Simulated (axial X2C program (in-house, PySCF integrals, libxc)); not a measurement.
Testing model relations on NaSg⁺

A bond curve at the CCSD(T) level, with spin–orbit coupling, was computed with an axial X2C code built on PySCF integrals (basis Sg dyall-cv3z [15s16p12d9f4g], Na dyall-cv3z [9s8p5d2f] (cores contracted in-house)) for the state Ω = 0 (closed shell). Its fit gives Re = 3.3274 Å, ωe = 116.6 cm⁻¹, ωexe = 0.95 cm⁻¹ and αe = 6.827e-04 cm⁻¹; the masses are 269.0000 and 22.9898 u. Two-component means X2C with spin–orbit coupling and atomic mean-field Coulomb and Gaunt terms.

Correlated methods: 6 electrons correlated (number of frozen shells: Sg 6 s, 5 p, 3 d, 2 f; Na 2 s, 1 p), 366 virtual spin orbitals or spinors in MP2, 90 natural virtuals in coupled cluster.

(1) Find the reduced mass, Be and the force constant.

(2) Where do the fundamental and the first overtone lie?

(3) Estimate De from a Morse curve and compare with the computed well depth of 0.440 eV to Sg + Na+.

(4) A Morse curve ties αe to the other constants (Pekeris). How well does that hold?

(5) Estimate the centrifugal constant by the Kratzer relation.

The state is one determinant whose occupation by symmetry is held fixed; it was picked as the lowest of a PBE0 search that is not exhaustive. Dissociation energies refer to the lowest single-determinant-based atoms at the same level and basis. Coupled cluster ran in a truncated set of natural virtual spinors; the MP2 energy of the rest was added. (T) has no such correction and the atoms are truncated less, which lowers De at CCSD(T) by a hundredth of an eV or more. The 2c shell is closed although the spin-free state is open, so other pairings can mix in. With the outer-core shells frozen, correlated bond lengths of heavy atoms tend to come out a few hundredths of an ångström too long. The lowest spin-free determinant has another configuration (M_S = 2, Λ = 2), so the order of states is uncertain and this need not be the ground state.

Results:

(1) From the CCSD(T) values: μ = 21.1797 u. Be = 16.8576/(μ Re²) = 0.07189 cm⁻¹. k = 5.8918×10⁻⁷ μ ωe² = 0.17 mdyn/Å.

(2) ν(1←0) = ωe − 2ωexe = 114.7 cm⁻¹; ν(2←0) = 2ωe − 6ωexe = 227.5 cm⁻¹.

(3) De(Morse) = ωe²/(4ωexe) = 0.444 eV against 0.440 eV computed, a ratio of 1.01. For De the Morse form works well here.

(4) αe(Morse) = 6Be²/ωe × (√(ωexe/Be) − 1) = 7.008e-04 cm⁻¹; the CCSD(T) curve gives 6.827e-04 cm⁻¹, a ratio of 1.03.

(5) D = 4Be³/ωe² = 1.09e-07 cm⁻¹.

The calculation behind this (2 atoms in its input) took 20 s on one thread (processor not recorded).
